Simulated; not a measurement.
[Mn(bpy)2]2+ (C₂₀H₁₆MnN₄²⁺). Charge 2, multiplicity 6. Geometry r2SCAN-D4/def2-SVP; atoms count from 1.

Cartesian coordinates in Å:
```
Mn 0.0004 0.0021 0.0001
N 1.5675 -1.0453 -0.9359
C 2.3345 -1.9930 -0.3656
C 3.3573 -2.6405 -1.0534
C 3.5883 -2.2859 -2.3843
C 2.7942 -1.3033 -2.9788
C 1.7817 -0.6908 -2.2320
C 0.8891 0.3609 -2.7778
C 0.9747 0.8360 -4.0912
C 0.0924 1.8288 -4.5218
C -0.8609 2.3303 -3.6330
C -0.8935 1.8153 -2.3399
N -0.0444 0.8582 -1.9219
H 2.1184 -2.2392 0.6796
H 3.9561 -3.4043 -0.5522
H 4.3821 -2.7702 -2.9595
H 2.9701 -1.0223 -4.0179
H 1.7210 0.4403 -4.7812
H 0.1513 2.2066 -5.5462
H -1.5691 3.1069 -3.9311
H -1.6243 2.1794 -1.6097
N 0.1090 1.0328 1.8317
C 1.0214 1.9667 2.1590
C 1.0266 2.6052 3.3962
C 0.0442 2.2563 4.3256
C -0.9038 1.2880 3.9891
C -0.8535 0.6838 2.7279
C -1.8162 -0.3531 2.2823
C -2.8639 -0.8235 3.0817
C -3.7245 -1.8023 2.5809
C -3.5241 -2.2949 1.2895
C -2.4632 -1.7852 0.5458
N -1.6318 -0.8418 1.0259
H 1.7731 2.2089 1.4000
H 1.7857 3.3579 3.6208
H 0.0134 2.7341 5.3086
H -1.6734 1.0118 4.7109
H -3.0158 -0.4352 4.0896
H -4.5461 -2.1764 3.1978
H -4.1751 -3.0604 0.8613
H -2.2687 -2.1426 -0.4711
```

Single mean-field runs in def2-TZVP are fitted with def2-universal-jkfit.

Q: Estimate the Mulliken populations of the heavy atoms from the PBE0/def2-TZVP orbitals of the program.

A: 
```csv
atom,charge (e),spin (α − β),d electrons
Mn1,0.53,4.95,5.30
N2,-0.22,-0.03,–
C3,-0.04,0.03,–
C4,-0.10,-0.01,–
C5,-0.08,0.02,–
C6,-0.16,-0.01,–
C7,0.24,0.01,–
C8,0.24,0.01,–
C9,-0.16,-0.01,–
C10,-0.08,0.02,–
C11,-0.10,-0.01,–
C12,-0.04,0.03,–
N13,-0.22,-0.03,–
N22,-0.22,-0.03,–
C23,-0.04,0.03,–
C24,-0.10,-0.01,–
C25,-0.08,0.02,–
C26,-0.16,-0.01,–
C27,0.24,0.01,–
C28,0.24,0.01,–
C29,-0.16,-0.01,–
C30,-0.08,0.02,–
C31,-0.10,-0.01,–
C32,-0.04,0.03,–
N33,-0.22,-0.03,–
```
Mulliken values depend strongly on the basis.

Q: Where does the spin sit?

A: Summed by element: Mn 4.95, N -0.12, C 0.16, H 0.01, of 5 unpaired in all. Largest on single atoms: Mn1 4.95, N22 -0.03, N13 -0.03.

Q: And the Mayer bond orders between heavy atoms (over 0.3)?

A: Mn1–N2 0.54 (2.10 Å); Mn1–N13 0.54 (2.10 Å); Mn1–N22 0.54 (2.10 Å); Mn1–N33 0.54 (2.10 Å); N2–C3 1.42 (1.35 Å); N2–C7 1.13 (1.36 Å); C3–C4 1.46 (1.39 Å); C4–C5 1.44 (1.40 Å); C5–C6 1.45 (1.40 Å); C6–C7 1.44 (1.40 Å); C7–C8 1.04 (1.48 Å); C8–C9 1.44 (1.40 Å); C8–N13 1.13 (1.36 Å); C9–C10 1.45 (1.40 Å); C10–C11 1.44 (1.40 Å); C11–C12 1.46 (1.39 Å); C12–N13 1.42 (1.35 Å); N22–C23 1.42 (1.35 Å); N22–C27 1.13 (1.36 Å); C23–C24 1.46 (1.39 Å); C24–C25 1.44 (1.40 Å); C25–C26 1.45 (1.40 Å); C26–C27 1.44 (1.40 Å); C27–C28 1.04 (1.48 Å); C28–C29 1.44 (1.40 Å); C28–N33 1.13 (1.36 Å); C29–C30 1.45 (1.40 Å); C30–C31 1.44 (1.40 Å); C31–C32 1.46 (1.39 Å); C32–N33 1.42 (1.35 Å).
